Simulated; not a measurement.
Reaction (formal exchange of groups at a Ge–O bond): `C=C(N)[O][GeH3]` + `C1[SiH2][SiH2]1` → `[GeH3][CH]1[SiH2][SiH2]1` + `C=C(N)O`

Isolated molecules relaxed with PBE0-D4/def2-TZVP; ΔE leaves out vibrations. CCSD(T)/CBS is the MP2 limit (def2-TZVPP, def2-QZVPP) plus CCSD(T) − MP2 in def2-TZVPP, frozen cores. DFT in def2-TZVPP. B3LYP here is the variant with VWN-RPA as its local correlation; programs differ in this. For Ge outer-core shells are correlated without core-valence functions, which leaves a few kJ/mol of doubt a bond. Scalar relativity is left out up to krypton. Each species was taken in one conformer, which may not be the lowest.

CCSD(T)/CBS gives +10.2 kJ/mol.

Another level gave +26.3 kJ/mol. Which?
A. HF/def2-TZVPP
B. r2SCAN/def2-TZVPP
C. B3LYP-D4/def2-TZVPP
D. PBE0-D4/def2-TZVPP

A. HF/def2-TZVPP 26.3, r2SCAN 14.9, B3LYP-D4 19.6, PBE0-D4 8.3 kJ/mol.

Largest T1 diagnostic among the species: 0.013.

In def2-TZVPP, CCSD(T) changes the Hartree–Fock value by −11.2 kJ/mol (the triples alone add −0.9 kJ/mol) and MP2 changes it by −15.7 kJ/mol.

CCSD(T)/CBS has its own doubt, a few kJ/mol and more with outer-core shells, so smaller differences from it don't rank the levels.

Wall-clock times of runs on species here (9 to 12 atoms): PBE0-D4/def2-TZVPP single point (4 runs), 3 to 4.2 s each; CCSD(T)/def2-TZVPP single point (4 runs), 31 s to 7.1 min each. They ran on 2 to 4 threads of various AMD EPYC, Arm Neoverse and Intel Xeon processors. The hosts were shared, and the program was a development build.
